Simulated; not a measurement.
```yaml
crystal:
  periodic: [false, false, false]
  atoms:
    - {symbol: C, position_ang: [-1.588181, 0.850530, 0.886170]}
    - {symbol: C, position_ang: [-0.072093, 0.718328, 0.735691]}
    - {symbol: Si, position_ang: [0.435092, -0.834670, -0.148712]}
    - {symbol: C, position_ang: [1.707925, -0.910221, -1.427041]}
    - {symbol: O, position_ang: [0.281183, -0.872361, -1.804713]}
    - {symbol: H, position_ang: [-1.854387, 1.760919, 1.428244]}
    - {symbol: H, position_ang: [-2.012246, 0.006332, 1.436328]}
    - {symbol: H, position_ang: [-2.081144, 0.889479, -0.087846]}
    - {symbol: H, position_ang: [0.339507, 1.567949, 0.182326]}
    - {symbol: H, position_ang: [0.410761, 0.724028, 1.719863]}
    - {symbol: H, position_ang: [0.007731, -2.068395, 0.556412]}
    - {symbol: H, position_ang: [2.194320, -1.841826, -1.710000]}
    - {symbol: H, position_ang: [2.251934, -0.024795, -1.752024]}
basis:
  gaussian: {orbitals: cc-pVDZ}
total_charge: 1
magnetization: {spin_polarized: true, initial_magnetization: 9}
hamiltonian: {xc: {name: PBE-QIDH}, pseudopotentials: {relativity: none}}
scf: {lower_state_search: off}
output: {forces: true}
```

```sh
$ dft run in.yaml --threads 4 --pin off --events-out ev --progress --plain --max-ram 10444MiB
```

It prints (some lines left out):

```
Functional definition: PBE-QIDH
1047 factors; integrals over basis functions are off by at most 1.2e-3 eV
mean field evaluation 1: about -13092.2334 eV, gradient 3.3e1 eV
mean field evaluation 2: about -13092.4758 eV, gradient 3.3e1 eV
mean field evaluation 4: about -13099.3919 eV, gradient 6.9e0 eV
mean field evaluation 8: about -13100.4905 eV, gradient 8.7e-1 eV
mean field evaluation 16: about -13100.5574 eV, gradient 3.4e-1 eV
mean field -13101.24350369 eV, -481.4618184188 hartree, gradient 2.8e-6 eV, S^2 24.773706; 0 other end points of the search recorded, 0 dependent functions left out
9 core orbitals not correlated: weight in the atoms' cores, before any rotation towards them, 1.000 or more for the frozen orbitals, at most 0.000 for the correlated occupied ones
reference -13101.24351765 eV, -481.4618189317 hartree; 19, 10 occupied and 86, 95 virtual orbitals, 1047 factors
second order -19.52432494 eV of doubles, -0.00000000 eV of singles
mean field evaluation 32: about -13101.0342 eV, gradient 3.7e-1 eV
Total energy: -13107.75162596 eV, -481.7009875008 hartree
Atom 0 at    -1.588181     0.850530     0.886170 Å, force     5.148023     1.742989     0.580811 eV/Å
Atom 1 at    -0.072093     0.718328     0.735691 Å, force    -9.212297     5.197373     2.995016 eV/Å
Atom 2 at     0.435092    -0.834670    -0.148712 Å, force    -0.074253     1.120916     6.776803 eV/Å
Atom 3 at     1.707925    -0.910221    -1.427041 Å, force     4.318572    -0.373375    -5.509370 eV/Å
Atom 4 at     0.281183    -0.872361    -1.804713 Å, force     0.349749    -0.340619    -8.670676 eV/Å
Atom 5 at    -1.854387     1.760919     1.428244 Å, force     0.120395     0.860397     0.434197 eV/Å
Atom 6 at    -2.012246     0.006332     1.436328 Å, force    -0.834147    -1.855873     0.077942 eV/Å
Atom 7 at    -2.081144     0.889479    -0.087846 Å, force    -0.914843    -0.931035    -1.515376 eV/Å
Atom 8 at     0.339507     1.567949     0.182326 Å, force     1.254648     2.524664    -0.378495 eV/Å
Atom 9 at     0.410761     0.724028     1.719863 Å, force     1.840051     0.355458     2.132007 eV/Å
Atom 10 at     0.007731    -2.068395     0.556412 Å, force    -2.643298    -7.940458     4.003524 eV/Å
Atom 11 at     2.194320    -1.841826    -1.710000 Å, force     0.470049    -1.020520    -0.307657 eV/Å
Atom 12 at     2.251934    -0.024795    -1.752024 Å, force     0.177350     0.660082    -0.618725 eV/Å
Dipole moment:    -0.405400     0.898168     0.390590 e Å
Checks for a lower state left out: starts, cluster_reference, orbital_swaps, neighbouring_geometries, increment
```

Question: What is wrong with this run?

Answer: The spin is set far too high for this molecule. The run converged. The result belongs to that input, not to the molecule as meant.
